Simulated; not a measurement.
Results at the PBE0-D4/def2-TZVP geometry: HOMO–LUMO gap (PBE/def2-TZVPP) 4.33 eV; LUMO energy (ωB97M-V/def2-TZVPP) 0.06 eV; size of the dipole moment (PBE/def2-TZVPP) 1.36 D.

Each molecule was computed in one conformer, which needn't be the lowest.

Task: Which molecule gave them?
A. `[AlH2][CH2][SiH2]CCl`
B. `[OH][AlH][SbH][Cl]`
C. `[F][GeH]1[BH][CH2]1`
D. `FC1SC1=[Se]`

Result: A. The others give `[F][GeH]1[BH][CH2]1`: 3.84, 0.19, 1.64; `FC1SC1=[Se]`: 1.89, -0.84, 1.93; `[OH][AlH][SbH][Cl]`: 3.16, -0.22, 2.00.

Wall times of runs on species here: PBE0-D4/def2-TZVP vibrational analysis (4 runs), 1.7 to 8.9 min each. They ran on 2 to 4 threads of various AMD EPYC and Arm Neoverse processors (where recorded). Some shared hosts; development build.
